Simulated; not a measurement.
The gradient vanishes at this geometry of Sb2F2.

```xyz
4

Sb    -0.4150    -0.5409    -1.2965
Sb    -0.4150    -0.5409     1.2965
F      1.3422    -0.1706     0.0000
F     -0.5120     1.2524     0.0000
```
Charge 0, spin multiplicity 1.

Task: A frequency calculation with PBE0-D3(BJ)/def2-TZVP with def2 ECPs, restricted follows. What does it show?

Result: Saddle of order 2, 213i, 168i cm⁻¹. Harmonic wavenumbers (cm⁻¹): 213i, 168i, 225, 313, 338, 443. The lowest imaginary mode moves mainly F4, F3. Stepping along it and relaxing lowers the energy by 192.4 kJ/mol: the atoms rearrange to a network that is a cis-bent chain F–Sb–Sb–F, and the point group is then C2v (minimum). The finite-difference Hessian keeps the D3 coordination weights fixed. Another start of this set ends 13.61 kJ/mol lower than the final point (a trans-bent chain F–Sb–Sb–F; that end against this one: another conformation, F–Sb–Sb–F torsions 180° against 0°; C2h). Spin–orbit coupling is left out, which matters for heavy atoms. At the end point: The multiplicity was held at 1; other spin states were not compared, and one may lie lower.
